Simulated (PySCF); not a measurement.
## Radial density of Fr⁻ (francium, charge -1)

B3LYP, [Rn] 7s2, closed-shell 1S. Calculation: PySCF 2.14, in aug-cc-pwCVTZ-X2C with one added diffuse shell each of s, p, d, f type (13s12p10d6f, 141 functions); scalar relativity by spin-free X2C-1e.

```
r (bohr)  4πr²ρ (e/bohr)
  0.0181           108.2
  0.0304           139.1
  0.0511           164.5
  0.0860           132.1
   0.145           152.5
   0.243           94.80
   0.409           88.04
   0.688           33.43
    1.16           15.32
    1.95           5.715
    3.28           1.248
    5.51          0.3380
    9.27          0.1319
    15.6         0.01906
    26.2        0.001346
```

Densities and radii are taken from the X2C orbitals without a picture-change correction, which distorts them close to the nucleus.

Spin-orbit coupling, which splits the p, d and f shells strongly at this Z, is absent. At B3LYP the highest occupied level has a positive energy, so only the finite basis holds that electron; in a semilocal or global hybrid functional this comes from self-interaction and does not mean that the real anion is unbound.

The PySCF run behind this took 8.6 s (wall time) on 2 threads of Arm Neoverse V1. The host was shared with other jobs, which can slow a run. Work shared with other runs, such as the integrals, isn't counted.
